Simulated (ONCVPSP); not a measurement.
# Pseudopotential generation for Mo (Z = 42): ONCV, PBEsol, scalar-relativistic.

- Element: molybdenum (Mo)
- Generator: ONCVPSP 4.0.1
- Type: optimised norm-conserving Vanderbilt (ONCV)
- Functional: PBEsol
- Relativity: scalar-relativistic
- Frozen core: [Kr]
- Valence charge: 6
- Reference configuration: 4d5 5p1
- Partial waves: s scattering state at 0.02 Ha: rc 2.75 bohr, ncon 3, nbas 8, qcut 2.1 1/bohr, 2 projectors, debl 3.7 Ha; 5p: rc 3.60 bohr, ncon 4, nbas 7, qcut 1.9 1/bohr, 1 projector; 4d: rc 2.64 bohr, ncon 5, nbas 9, qcut 9.5 1/bohr, local
- Local potential: the d channel
- Core correction: polynomial model core, fcfact 0.55

In the s channel the program set the typed energies aside and used 0.050, 3.750 Ha.

All-electron outer shells of the reference configuration (PBEsol, scalar-relativistic, ld1.x):

| shell | level (eV) | outermost node (bohr) | outermost maximum (bohr) |
| --- | --- | --- | --- |
| 4p | -39.84 | 0.52 | 1.08 |
| 4d | -5.04 | 0.53 | 1.38 |
| 5p | -1.75 | 1.54 | 3.95 |

Estimate the cutoffs (Ha) at which the residual kinetic energy of the hardest occupied pseudo-wave falls to 1 and 0.1 mHa per electron.

20 Ha and 25 Ha.

Does the potential have ghost states?

Ghosts flagged at negative energy: p at -20.3 eV (a further GHOST(-) flag falls on a real empty level of the atom); GHOST(+) flagged for s at 19.5 eV, s at 139.5 eV. A true bound ghost makes a file unfit for plane-wave use.

Which valence shell sets the plane-wave cutoff?

4d: 20 Ha for 1 mHa per electron, against 1 Ha for 5p.

Its largest configuration-test error is +35 meV (4d5 5s1 5p0). 2 of 4 tests not solved or not reliable.

Run time: the ONCVPSP run behind this took 3.4 s of wall time on one thread (processor not recorded).
